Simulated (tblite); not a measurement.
Compound: C₅H₁₇N₃Si.
Cartesian coordinates in Å at the GFN2-xTB level; atoms count from 1:
```
atom  x, y, z in Å
C1    -2.353   -1.840    0.254
N2    -0.929   -1.618    0.241
Si3   -0.227   -0.235   -0.502
N4     1.476   -0.499   -0.402
C5     2.113   -1.619   -1.045
C6     2.380    0.608   -0.233
N7    -0.783    1.121    0.393
C8    -0.821    2.450   -0.151
C9    -0.916    1.103    1.826
H10   -2.846   -0.878    0.361
H11   -2.629   -2.475    1.098
H12   -2.717   -2.312   -0.667
H13   -0.414   -2.483    0.208
H14   -0.695    0.035   -1.878
H15    2.951   -1.976   -0.437
H16    2.503   -1.350   -2.035
H17    1.400   -2.429   -1.169
H18    3.242    0.300    0.367
H19    1.869    1.416    0.280
H20    2.753    0.986   -1.194
H21    0.002    3.072    0.228
H22   -0.749    2.407   -1.234
H23   -1.762    2.942    0.121
H24   -0.883    0.076    2.176
H25   -0.112    1.669    2.314
H26   -1.872    1.552    2.121
```

Computed values, GFN2-xTB/tblite, gas phase, harmonic and unscaled. Errors from tens to a few hundred cm⁻¹ against measured bands are possible. Modes of hydrogen on silicon can be 10 to 20 % off. One conformer, not necessarily the lowest.

Harmonic wavenumbers (cm⁻¹): 38.5, 52.5, 76.5, 104.3, 112.1, 146.3, 151.0, 162.1, 192.7, 203.9, 209.9, 259.0, 270.9, 284.8, 293.6, 353.7, 394.9, 401.6, 496.1, 640.3, 689.4, 715.6, 768.2, 835.1, 1035.5, 1041.9, 1052.8, 1058.4, 1064.4, 1091.4, 1096.7, 1113.8, 1127.4, 1129.0, 1163.8, 1210.0, 1219.7, 1302.7, 1319.3, 1364.2, 1412.0, 1414.3, 1418.0, 1424.7, 1425.5, 1477.5, 1482.2, 1486.4, 1490.5, 1494.3, 1503.3, 1505.0, 1506.4, 1512.6, 1516.6, 2125.5, 2859.5, 2872.5, 2873.3, 2877.0, 2893.9, 2915.7, 2921.9, 2933.6, 2938.6, 2961.8, 3035.2, 3041.5, 3042.9, 3051.8, 3064.7, 3467.7.

A = 1470, B = 1192, C = 776.8 MHz; mass 147.119 u (most abundant isotopes); point group C1, symmetry number 1.

Question: Zero-point energy?

Answer: Half the sum of the wavenumbers: 49095 cm⁻¹ = 587.31 kJ/mol.

Question: What is S at 298.15 K and 1 bar for an ideal gas of classical rigid rotors and harmonic oscillators?

Answer: Translation 171.10, rotation 124.88, vibration 198.11: S = 494.1 J/(mol K).

Question: And Cp and H(298.15 K) − H(0)?

Answer: Cp = 212.39 J/(mol K), of which vibrations give 179.14 (their classical limit is 72 R = 598.6); H(298.15 K) − H(0) = 39.99 kJ/mol without the zero-point energy, 30.08 from vibrations.

Question: Which modes carry the vibrational entropy at 298.15 K?

Answer: 38.5 cm⁻¹: 22.32; 52.5 cm⁻¹: 19.75; 76.5 cm⁻¹: 16.65; 104.3 cm⁻¹: 14.11; 112.1 cm⁻¹: 13.52; 146.3 cm⁻¹: 11.38 J/(mol K); the other 66 give 100.38 together.

Question: Blend soft modes into free rotors: weight 1/[1 + (100 cm⁻¹/ν̃)⁴] for the oscillator and the rest for a rotor with moment μB/(μ + B), μ = h/(8π²ν), B = 10⁻⁴⁴ kg m². What vibrational entropy results?

Answer: 182.27 J/(mol K) in place of 198.11, which changes −T·S at 298.15 K by +4.72 kJ/mol.

Hindered rotation and anharmonicity are outside this model. Other conformers, if any are populated, would add a mixing term that is left out. The structure is chiral; the term R ln 2 for an equal mix with its mirror image is left out.

Hardware: one thread of an Arm Neoverse V2, shared host. Cost: 1.2 s wall. This covers the Hessian and the dipole derivatives.
